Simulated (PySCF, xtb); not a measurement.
C5H8, SMILES C=C/C=C/C. One conformer was computed; it need not be the lowest.

Harmonic wavenumbers (cm⁻¹) from GFN2-xTB run with xtb at its own minimum, in rising order: 116, 173, 197, 242, 446, 480, 618, 773, 880, 924, 981, 986, 1025, 1040, 1122, 1187, 1240, 1290, 1306, 1401, 1415, 1475, 1484, 1668, 1691, 2989, 3006, 3038, 3047, 3050, 3062, 3099, 3128.

Question: What does PBE-D3(BJ)/def2-SVP (PySCF) give at its own minimum? (The exact figures need the calculation; the answer reports its results.)

Answer: 138, 192, 210, 259, 439, 473, 628, 818, 876, 880, 944, 954, 1006, 1012, 1088, 1178, 1233, 1263, 1275, 1340, 1381, 1396, 1409, 1630, 1682, 2950, 3014, 3054, 3058, 3068, 3070, 3076, 3176. Paired by order, the mean absolute difference is 27 cm⁻¹ and the zero-point energies are 69.4 and 68.9 kcal/mol.
